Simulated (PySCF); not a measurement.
# Potential energy of CmP along the bond

Set-up: Cm ANO-RCC-VDZP, P ANO-RCC-VDZP; spin-free X2C with a Gaussian nucleus (PySCF 2.14). Energies in eV from Cm (5f7 6d1 7s2) + P in their ground configurations at the same level. State: octet, about 7.1 electrons in the 5f shell (Mulliken).

All columns are PBE0. A positive dipole means Cm(−)P(+).

| R (Å) | E (eV) | μ (D) | Mulliken charge on Cm (basis-dependent) | HOMO (eV) | LUMO (eV) | Mayer bond order | ⟨S²⟩ |
| --- | --- | --- | --- | --- | --- | --- | --- |
| 2.034 | -1.520 | -4.53 | 0.47 | -4.90 | -2.44 | 3.21 | 15.89 |
| 2.128 | -2.306 | -5.25 | 0.48 | -5.05 | -2.55 | 3.12 | 15.90 |
| 2.223 | -2.740 | -5.84 | 0.48 | -5.19 | -2.65 | 3.03 | 15.93 |
| 2.294 | -2.891 | -6.19 | 0.48 | -5.12 | -2.70 | 2.96 | 15.97 |
| 2.365 | -2.930 | -6.48 | 0.48 | -5.01 | -2.75 | 2.88 | 16.03 |
| 2.436 | -2.881 | -6.71 | 0.48 | -4.90 | -2.79 | 2.79 | 16.10 |
| 2.531 | -2.720 | -6.95 | 0.48 | -4.78 | -2.82 | 2.65 | 16.21 |
| 2.649 | -2.420 | -7.16 | 0.47 | -4.63 | -2.82 | 2.47 | 16.38 |
| 2.791 | -1.991 | -7.28 | 0.47 | -4.46 | -2.78 | 2.22 | 16.64 |
| 2.980 | -1.408 | -7.21 | 0.45 | -4.25 | -2.68 | 1.89 | 17.00 |

A fit through these points gives, at Re = 2.358 Å, μ = -6.45 D and dμ/dR = -3.72 D/Å; the reduced mass is 27.52 u.

Question: How strong is the fundamental in the double-harmonic approximation, I = 42.26·(dμ/dR)²/μred km/mol?

Answer: I = 42.26·(-3.72)²/27.52 = 21.3 km/mol at PBE0.

⟨S²⟩ of the unrestricted solution departs from its pure value on part of the curve, where spin states mix. Spin–orbit coupling is left out, which matters for elements this heavy, above all for dissociation energies. The state is the lowest single determinant that the PBE0 search found; with open d or f shells the true ground state can be another one.
